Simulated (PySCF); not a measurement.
AlCl2HS. Atoms are numbered in the order given.

```xyz
5

Al     0.0049     0.0235     0.0000
Cl     1.4260     1.5585     0.0000
Cl    -2.0386     0.4900     0.0000
S      0.6830    -2.0374     0.0000
H     -0.5783    -2.5320     0.0000
```
Charge 0, spin multiplicity 1.

Geometry optimised at B3LYP-D3(BJ)/def2-SVP. One conformer was computed; it need not be the lowest.

Computed with M06-2X/def2-TZVPD run with PySCF.

Mulliken values depend strongly on the basis, most of all with diffuse functions as here. ESP charges are fitted to the potential on shells at 1.4 to 2.0 van der Waals radii. Atomic charges (e):

| atom | IAO | ESP fit | Mulliken | meta-Löwdin |
|---|---|---|---|---|
| Al1 | 0.93 | 0.53 | 0.55 | 0.84 |
| Cl2 | -0.35 | -0.19 | -0.21 | -0.32 |
| Cl3 | -0.35 | -0.22 | -0.21 | -0.33 |
| S4 | -0.34 | -0.27 | -0.31 | -0.31 |
| H5 | 0.11 | 0.15 | 0.19 | 0.12 |
